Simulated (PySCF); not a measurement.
Match the calculated data to a structure.

All candidates are C5H8O2.

* Rotational structure: rotational constants A, B, C: 5.670, 1.612, 1.442 GHz [PBE0-D3(BJ)/def2-TZVP]
* 13C NMR: chemical shifts (computed TMS as zero) by class: 176.8 (1 C), 142.2 (1 C), 130.5 (1 C), 68.7 (1 C), 22.0 (1 C) ppm [GIAO B97-2/pcSseg-2]
* 1H NMR: chemical shifts (computed TMS as zero) by class: 6.12 (1 H), 5.79 (1 H), 5.60 (1 H), 4.66 (2 H), 1.93 (3 H) ppm [GIAO B97-2/pcSseg-2]
* Dipole: 1.70 D [B97-2/pcSseg-2]
* NMR, other nuclei: isotropic shieldings of nuclei other than C and H, by class: -85 (1 O), 106 (1 O) ppm [GIAO B97-2/pcSseg-2]

Electronic properties: PySCF, gas phase, density fitting. Levels stand in brackets. The structure is a single PBE0-D3(BJ)/def2-TZVP conformer in the gas phase; no vibrational or solvent corrections. NMR classes are plain means over equivalent atoms (diastereotopic ones count apart unless rotation or inversion swaps them), as if these changed places fast.

Question: Which candidate is it?
A. `COC(=O)C1CC1`
B. `C=CC(=O)OCC`
C. `O=C1CCOCC1`
D. `C=CCOC(C)=O`

Answer: D. It is `C=CCOC(C)=O`. Numbering: `[CH2:1]=[CH:2][CH2:3][O:4][C:5]([CH3:6])=[O:7]`. Its formula, C5H8O2, gives 2 degrees of unsaturation: 0 rings and 2 π bonds in the structure found. 5 carbons fall into 5 classes; from least to most shielded: ester carbonyl carbon [C5] (176.8 ppm), alkene CH carbon [C2] (142.2 ppm), terminal =CH2 carbon [C1] (130.5 ppm), sp3 carbon bound to oxygen [C3] (68.7 ppm), methyl carbon next to a carbonyl [C6] (22.0 ppm). Hydrogen classes from least to most shielded: 1 H on an alkene CH carbon, C2 (6.12 ppm), 1 H on a terminal =CH2 carbon, C1 (5.79 ppm), 1 H on a terminal =CH2 carbon, C1 (5.60 ppm), 2 H on an sp3 carbon bound to oxygen, C3 (4.66 ppm, a mean of values up to 1.3 ppm apart in this geometry), 3 H on a methyl carbon next to a carbonyl, C6 (1.93 ppm). The other shieldings belong to: -85 ppm, ester carbonyl oxygen [O7]; 106 ppm, ester single-bonded oxygen [O4]. The optimised geometry has point group C1 and is an asymmetric top.

The others, at the same levels:
- `COC(=O)C1CC1` fails: it has 4 carbon classes against 5; its computed 13C shifts are 183.3 (1 C), 54.8 (1 C), 14.8 (1 C), 11.6 (2 C) ppm, 1H shifts are 3.61 (3 H), 1.53 (1 H), 1.00 (2 H), 0.71 (2 H) ppm and rotational constant A is 7.329 GHz (against 5.670 GHz).
- `O=C1CCOCC1` fails: it has 3 carbon classes against 5; its computed 13C shifts are 213.8 (1 C), 73.3 (2 C), 46.8 (2 C) ppm, 1H shifts are 3.90 (4 H), 2.33 (4 H) ppm and rotational constant A is 4.634 GHz (against 5.670 GHz).
- `C=CC(=O)OCC` fails: its computed 13C shifts are 172.7 (1 C), 140.7 (1 C), 137.0 (1 C), 65.0 (1 C), 16.1 (1 C) ppm, 1H shifts are 7.00 (1 H), 6.46 (1 H), 6.05 (1 H), 4.07 (2 H), 1.29 (3 H) ppm and rotational constant A is 8.265 GHz (against 5.670 GHz).

Each candidate is one conformer, not necessarily the lowest. Dipoles, sizes and rotational constants follow the conformer. The torsions of the flexible species, by atom-mapped SMILES:
- `[CH2:1]=[CH:2][CH2:3][O:4][C:5]([CH3:6])=[O:7]`: C1–C2–C3–O4 120°, C2–C3–O4–C5 -90°, C3–O4–C5–C6 178°
- `[CH3:1][O:2][C:3](=[O:4])[CH:5]1[CH2:6][CH2:7]1`: C1–O2–C3–O4 0°, O2–C3–C5–C6 -148°
- `[CH2:1]=[CH:2][C:3](=[O:4])[O:5][CH2:6][CH3:7]`: C1–C2–C3–O4 -1°, C2–C3–O5–C6 180°, C3–O5–C6–C7 178°

The conformers of `O=C1CCOCC1` aren't listed.

Wall-clock times with 15 atoms in the input: B97-2/pcSseg-2 NMR shielding (4 runs), 49 to 63 s each; PBE0-D3(BJ)/def2-TZVP geometry optimisation (4 runs), 3.9 to 4.8 min each. They ran on one thread of various Arm Neoverse and Intel Xeon processors. The times give a sense of scale, and aren't a controlled comparison. The hosts were shared with other jobs, which can slow a run.
